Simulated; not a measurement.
Results of a calculation; reference values are marked as such.
The lawrencium ion Lr3+, configuration [Rn] 5f10 6d2 7p2 (not the ground configuration).

Level of theory: scalar-relativistic Kohn-Sham, LDA (Slater exchange, Perdew-Wang correlation), spin-polarised, spherical densities, point nucleus; open shells are filled with parallel spins first (spin-orbit coupling, left out, can overturn this in heavy ions) (a radial shooting solver on a logarithmic mesh with Libxc functionals).

Energy parts (Ry):
total: -75051.7111
kinetic: 94009.5897
electron-nucleus: -194933.0651
Hartree: 26996.3328
exchange-correlation: -1124.5685

Orbitals (lengths in bohr, moments of r in powers of bohr; <r^-3> diverges for s and p1/2; r(max) is where P^2 peaks):
orbital	occ.	eigenvalue (Ry)	r(max)	<r^2>	<r^-3>	<r^4>
1s up	1	-11340.78	0.006458	0.0001857	-	1.034e-07
1s down	1	-11340.77	0.006458	0.0001857	-	1.034e-07
2s up	1	-2222.674	0.04004	0.002735	-	0.00001332
2s down	1	-2222.665	0.04004	0.002735	-	0.00001332
2p up	3	-1755.445	0.03567	0.002642	78200	0.00001405
2p down	3	-1755.435	0.03567	0.002642	78200	0.00001405
3s up	1	-583.9994	0.1145	0.01762	-	0.0004703
3s down	1	-583.9408	0.1145	0.01762	-	0.0004702
3p up	3	-457.7403	0.1206	0.02001	19850	0.0006267
3p down	3	-457.6780	0.1206	0.02001	19850	0.0006266
3d up	5	-368.3024	0.09922	0.01686	1954	0.0004934
3d down	5	-368.2492	0.09921	0.01686	1955	0.0004934
4s up	1	-161.4906	0.2539	0.07952	-	0.009014
4s down	1	-161.4441	0.2539	0.07952	-	0.009013
4p up	3	-120.5260	0.2778	0.09671	5539	0.01354
4p down	3	-120.4824	0.2779	0.09669	5539	0.01353
4d up	5	-86.46659	0.2802	0.1043	507.6	0.01654
4d down	5	-86.41819	0.2802	0.1043	507.6	0.01651
4f up	7	-52.69178	0.2382	0.09721	118.0	0.01619
4f down	7	-52.62787	0.2382	0.09714	118.0	0.01615
5s up	1	-41.40291	0.5129	0.3178	-	0.1404
5s down	1	-41.22932	0.5125	0.3171	-	0.1399
5p up	3	-28.07227	0.5781	0.4144	1488	0.2427
5p down	3	-27.86609	0.5775	0.4136	1493	0.2418
5d up	5	-16.12673	0.6407	0.5455	117.1	0.4400
5d down	5	-15.90226	0.6399	0.5447	117.5	0.4392
5f up	7	-5.05682	0.7441	0.9359	17.37	1.534
5f down	3	-4.82720	0.7433	0.9394	17.37	1.550
6s up	1	-9.08934	1.044	1.395	-	2.733
6s down	1	-8.87732	1.045	1.398	-	2.748
6p up	3	-5.63243	1.251	2.102	280.7	6.358
6p down	3	-5.43684	1.252	2.106	278.8	6.377
6d up	2	-2.73821	1.628	3.974	14.25	24.05
6d down	0	-2.54926	1.628	3.979	14.25	24.26
7p up	2	-1.77354	2.904	10.70	52.20	158.2
7p down	0	-1.60049	2.945	11.37	48.41	181.6

The highest occupied level is 7p up at -24.130 eV. The configuration is held as typed, so some empty levels lie below it. Spin moment in Bohr magnetons: 8. The density falls to 0.001 e/bohr^3 at r = 4.51 bohr.

The calculation behind this needed 0.52 s of wall time on one thread (processor not recorded).
